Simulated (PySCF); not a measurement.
Delta-SCF ions had no search for a lower state. Excitations are Tamm–Dancoff values on a coarser integration grid. The basis has no diffuse functions, so Rydberg states are missing or too high.

**B10H10N2 (charge 0, multiplicity 1)**

The numbers are results of CAM-B3LYP-D3(BJ)/def2-SVP // B3LYP-D3(BJ)/def2-SVP run with PySCF, not measurements.

The HOMO is -9.42 eV. The dipole moment is 0.09 D, the LUMO is -3.59 eV and the HOMO–LUMO gap is 5.83 eV. The S1 excitation (TDA) comes out as 2.47 eV. The S1 oscillator strength is 0.023. The T1 excitation (TDA) comes out as 1.85 eV and the S1–T1 gap (TDA) comes out as 0.62 eV. The vertical ionisation energy (Delta-SCF) comes out as 10.01 eV and the vertical electron affinity (Delta-SCF) is 3.01 eV. The total energy is -9894.43 eV. The cost is very roughly 13 core-minutes.

Bonded distances (Å): N1–B5 1.534, N1–B7 1.534, N1–B9 1.619, N1–B11 1.619, B2–B4 1.742, B2–B5 1.844, B2–B7 1.844, B2–B10 1.770, B2–B12 1.769, B2–H13 1.198, N3–B6 1.534, N3–B8 1.534, N3–B9 1.619, N3–B11 1.619, B4–B6 1.844, B4–B8 1.844, B4–B10 1.770, B4–B12 1.769, B4–H14 1.198, B5–B7 1.839, B5–B9 1.833, B5–B10 1.765, B5–H15 1.196, B6–B8 1.839, B6–B9 1.833, B6–B10 1.765, B6–H16 1.196, B7–B11 1.833, B7–B12 1.765, B7–H17 1.196, B8–B11 1.833, B8–B12 1.765, B8–H18 1.196, B9–B10 2.014, B9–H19 1.191, B10–H20 1.195, B11–B12 2.014, B11–H21 1.191, B12–H22 1.195. Bond angles (°): B5–N1–B7 73.6, B5–N1–B9 71.0, B5–N1–B11 119.8, B7–N1–B9 119.8, B7–N1–B11 71.1, B9–N1–B11 86.5, B4–B2–B5 108.2, B4–B2–B7 108.2, B4–B2–B10 60.5, B4–B2–B12 60.5, B4–B2–H13 124.6, B5–B2–B7 59.8, B5–B2–B10 58.4, B5–B2–B12 105.9, B5–B2–H13 119.2, B7–B2–B10 105.9, B7–B2–B12 58.4, B7–B2–H13 119.2, B10–B2–B12 106.1, B10–B2–H13 124.3, B12–B2–H13 124.3, B6–N3–B8 73.6, B6–N3–B9 71.0, B6–N3–B11 119.8, B8–N3–B9 119.8, B8–N3–B11 71.1, B9–N3–B11 86.5, B2–B4–B6 108.2, B2–B4–B8 108.2, B2–B4–B10 60.5, B2–B4–B12 60.5, B2–B4–H14 124.6, B6–B4–B8 59.8, B6–B4–B10 58.4, B6–B4–B12 105.9, B6–B4–H14 119.2, B8–B4–B10 105.9, B8–B4–B12 58.4, B8–B4–H14 119.2, B10–B4–B12 106.1, B10–B4–H14 124.3, B12–B4–H14 124.3, N1–B5–B2 106.1, N1–B5–B7 53.2, N1–B5–B9 56.6, N1–B5–B10 114.4, N1–B5–H15 116.3, B2–B5–B7 60.1, B2–B5–B9 107.1, B2–B5–B10 58.7, B2–B5–H15 130.7, B7–B5–B9 96.0, B7–B5–B10 106.3, B7–B5–H15 131.7, B9–B5–B10 68.0, B9–B5–H15 116.5, B10–B5–H15 118.3, N3–B6–B4 106.1, N3–B6–B8 53.2, N3–B6–B9 56.6, N3–B6–B10 114.4, N3–B6–H16 116.3, B4–B6–B8 60.1, B4–B6–B9 107.1, B4–B6–B10 58.7, B4–B6–H16 130.7, B8–B6–B9 96.0, B8–B6–B10 106.3, B8–B6–H16 131.7, B9–B6–B10 68.0, B9–B6–H16 116.5, B10–B6–H16 118.3, N1–B7–B2 106.1, N1–B7–B5 53.2, N1–B7–B11 56.6, N1–B7–B12 114.4, N1–B7–H17 116.3, B2–B7–B5 60.1, B2–B7–B11 107.1, B2–B7–B12 58.7, B2–B7–H17 130.7, B5–B7–B11 95.9, B5–B7–B12 106.3, B5–B7–H17 131.7, B11–B7–B12 68.1, B11–B7–H17 116.5, B12–B7–H17 118.3, N3–B8–B4 106.1, N3–B8–B6 53.2, N3–B8–B11 56.6, N3–B8–B12 114.4, N3–B8–H18 116.3, B4–B8–B6 60.1, B4–B8–B11 107.1, B4–B8–B12 58.7, B4–B8–H18 130.7, B6–B8–B11 95.9, B6–B8–B12 106.3, B6–B8–H18 131.7, B11–B8–B12 68.1, B11–B8–H18 116.5, B12–B8–H18 118.3, N1–B9–N3 93.1, N1–B9–B5 52.3, N1–B9–B6 122.4, N1–B9–B10 99.1, N1–B9–H19 118.8, N3–B9–B5 122.4, N3–B9–B6 52.3, N3–B9–B10 99.1, N3–B9–H19 118.8, B5–B9–B6 104.2, B5–B9–B10 54.4, B5–B9–H19 118.4, B6–B9–B10 54.4, B6–B9–H19 118.4, B10–B9–H19 122.2, B2–B10–B4 59.0, B2–B10–B5 62.9, B2–B10–B6 110.6, B2–B10–B9 102.7, B2–B10–H20 124.8, B4–B10–B5 110.6, B4–B10–B6 62.9, B4–B10–B9 102.7, B4–B10–H20 124.8, B5–B10–B6 110.1, B5–B10–B9 57.6, B5–B10–H20 118.0, B6–B10–B9 57.6, B6–B10–H20 118.0, B9–B10–H20 124.5, N1–B11–N3 93.2, N1–B11–B7 52.3, N1–B11–B8 122.4, N1–B11–B12 99.1, N1–B11–H21 118.8, N3–B11–B7 122.4, N3–B11–B8 52.3, N3–B11–B12 99.1, N3–B11–H21 118.8, B7–B11–B8 104.2, B7–B11–B12 54.4, B7–B11–H21 118.4, B8–B11–B12 54.4, B8–B11–H21 118.4, B12–B11–H21 122.2, B2–B12–B4 59.0, B2–B12–B7 62.9, B2–B12–B8 110.6, B2–B12–B11 102.7, B2–B12–H22 124.8, B4–B12–B7 110.6, B4–B12–B8 62.9, B4–B12–B11 102.7, B4–B12–H22 124.8, B7–B12–B8 110.1, B7–B12–B11 57.6, B7–B12–H22 118.0, B8–B12–B11 57.6, B8–B12–H22 118.0, B11–B12–H22 124.5.
